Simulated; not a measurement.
`CC[N](C)[Sn]([Cl])([Cl])[N](C)CC` + HCl → `CC[N](C)[Sn]([Cl])([Cl])[Cl]` + `CCNC`  (ligand exchange at the Sn–N bond)

Calculated with an electronic-structure code (gas phase, PBE0-D4/def2-TZVP geometries, no zero-point term in ΔE). CBS: MP2 limit from def2 TZ/QZ plus the TZ coupled-cluster correction, frozen cores. This one scheme is used for every species. Functionals use def2-TZVPP. B3LYP here is the variant with VWN-RPA as its local correlation; programs differ in this. HSE06 is defined as in plane-wave codes. def2 core potentials past Kr. For Sn outer-core shells are correlated without core-valence functions, which leaves a few kJ/mol of doubt a bond. One conformer a species, not always the lowest.

`CC[N](C)[Sn]([Cl])([Cl])[N](C)CC`:

Z-matrix (Å, degrees):
```
C
C 1 1.512
H 1 1.092 2 111.1
H 1 1.095 2 112.3 3 -121.1
H 1 1.092 2 110.0 3 120.0
N 2 1.454 1 113.4 3 56.4
H 2 1.102 1 109.7 3 -178.3
H 2 1.099 1 109.1 3 -62.4
Sn 6 2.007 2 117.6 1 45.5
C 6 1.450 2 112.1 1 -174.0
Cl 9 2.331 6 113.7 2 43.0
N 9 1.996 6 112.5 2 -77.4
Cl 9 2.337 6 106.9 2 160.1
H 10 1.090 6 111.0 2 -178.4
H 10 1.097 6 109.0 2 63.1
H 10 1.100 6 113.1 2 -56.6
C 12 1.456 9 115.7 6 -46.5
C 12 1.449 9 117.4 6 173.5
C 17 1.519 12 112.5 9 147.3
H 17 1.095 12 108.5 9 27.1
H 17 1.102 12 111.0 9 -89.7
H 18 1.100 12 112.8 9 85.0
H 18 1.092 12 110.4 9 -36.3
H 18 1.095 12 110.4 9 -154.3
H 19 1.093 17 110.1 12 -176.7
H 19 1.092 17 111.9 12 63.9
H 19 1.092 17 110.6 12 -56.7
```

HCl:

Cartesian coordinates in Å:
```
Cl -0.598 0.176 0.141
H 0.598 -0.176 -0.141
```

`CC[N](C)[Sn]([Cl])([Cl])[Cl]`:

```xyz
16

C    -0.397    0.624   -1.853
C    -1.025    0.044   -0.606
N    -0.196    0.199    0.579
C    -0.852   -0.280    1.782
Sn    1.758   -0.202    0.401
Cl    2.931    1.523   -0.571
Cl    2.234   -2.102   -0.839
Cl    2.641   -0.491    2.511
H     0.504    0.076   -2.154
H    -0.130    1.672   -1.709
H    -1.093    0.555   -2.691
H    -1.291   -1.012   -0.777
H    -1.967    0.568   -0.398
H    -1.171   -1.330    1.714
H    -0.202   -0.173    2.651
H    -1.745    0.329    1.960
```

`CCNC`:

Cartesian coordinates in Å:
```
C 0.136 -0.607 1.755
C -0.387 -0.389 0.351
N 0.395 0.606 -0.351
C -0.031 0.804 -1.717
H 0.135 0.330 2.315
H -0.476 -1.335 2.291
H 1.162 -0.988 1.736
H -1.422 -0.029 0.395
H -0.421 -1.353 -0.188
H 1.372 0.340 -0.329
H 0.629 1.519 -2.212
H -0.053 -0.121 -2.319
H -1.040 1.225 -1.727
```

| level | ΔE (kJ/mol) | difference from CCSD(T)/CBS |
| --- | --- | --- |
| LDA (SPW92) | -74.1 | -2.4 |
| PBE-D4 | -78.1 | -6.4 |
| revPBE-D4 | -73.9 | -2.2 |
| BLYP-D4 | -74.1 | -2.4 |
| r2SCAN-D4 | -83.6 | -11.9 |
| B97M-V | -88.2 | -16.5 |
| PBE0-D4 | -82.5 | -10.8 |
| B3LYP-D4 | -79.0 | -7.3 |
| r2SCANh-D4 | -84.7 | -13.0 |
| r2SCAN0-D4 | -86.3 | -14.6 |
| HSE06-D4 | -83.1 | -11.4 |
| BHLYP-D4 | -85.2 | -13.5 |
| CAM-B3LYP-D4 | -79.7 | -8.0 |
| ωB97X-V | -80.1 | -8.4 |
| ωB97M-V | -80.6 | -8.9 |
| B2PLYP | -86.0 | -14.3 |
| PBE-QIDH | -83.4 | -11.7 |
| PBE | -91.3 | -19.6 |
| revPBE | -98.6 | -26.9 |
| BLYP | -97.7 | -26.0 |
| PBE0 | -94.9 | -23.2 |
| r2SCANh | -90.6 | -18.9 |
| r2SCAN0 | -92.6 | -20.9 |
| BHLYP | -101.2 | -29.5 |
| CAM-B3LYP | -92.8 | -21.1 |
| LC-ωPBE | -89.1 | -17.4 |
| RPA@PBE/def2-TZVPP | -62.6 | 9.1 |
| HF/def2-SVP | -109.9 | -38.2 |
| MP2/def2-SVP | -69.8 | 1.9 |
| CCSD/def2-SVP | -76.2 | -4.5 |
| CCSD(T)/def2-SVP | -71.1 | 0.6 |
| MP2/def2-TZVPP | -65.1 | 6.6 |
| SCS-MP2/def2-TZVPP | -71.1 | 0.6 |
| CCSD/def2-TZVPP | -72.9 | -1.2 |
| HF/def2-QZVPP | -113.4 | -41.7 |
| MP2/def2-QZVPP | -68.3 | 3.4 |
| SCS-MP2/def2-QZVPP | -74.3 | -2.6 |
| HF/CBS(def2) | -113.6 | -41.9 |
| MP2/CBS(def2) | -69.9 | 1.8 |
| CCSD/CBS(def2) | -77.7 | -6.0 |
| CCSD(T)/CBS | -71.7 | 0 |

Largest T1 diagnostic among the species: 0.012.

From r2SCAN to r2SCAN0 (25 % exact exchange), in def2-TZVPP and without D4, ΔE moves by −3.5 kJ/mol. The D4 term adds +19.4 kJ/mol with B3LYP and +12.4 kJ/mol with PBE0; it sums over pairs of atoms, weighted by their polarisabilities, and B3LYP, whose exchange is more repulsive, gets the larger term. In def2-TZVPP, CCSD(T) changes the Hartree–Fock value by +45.4 kJ/mol (the triples alone add +6.0 kJ/mol) and MP2 changes it by +47.1 kJ/mol.

CCSD(T)/CBS has its own doubt, a few kJ/mol and more with outer-core shells, so smaller differences from it don't rank the levels.

Wall-clock times of runs on species here (2 to 27 atoms): CCSD(T)/def2-QZVPP single point, 0.95 s on 2 threads; PBE-D4/def2-TZVPP single point (4 runs), 0.25 to 9 s each on 2 to 11 threads, plus one NVIDIA H100 GPU for 2 of the runs; r2SCAN-D4/def2-TZVPP single point (4 runs), 0.6 to 12 s each on 2 to 11 threads, plus one NVIDIA H100 GPU for 2 of the runs; B97M-V/def2-TZVPP single point (4 runs), 0.7 to 13 s each on 2 to 11 threads, plus one NVIDIA H100 GPU for 2 of the runs; wB97M-V/def2-TZVPP single point (4 runs), 0.8 to 25 s each on 2 to 11 threads, plus one NVIDIA H100 GPU for 2 of the runs; PBE0-D4/def2-TZVP vibrational analysis (3 runs), 1.5 s to 4.7 min each on 2 to 5 threads, plus one NVIDIA H100 GPU for one of the runs. The processor was AMD EPYC 7R13 (where recorded). Some hosts and some GPUs were shared with other jobs. The program was a development build.
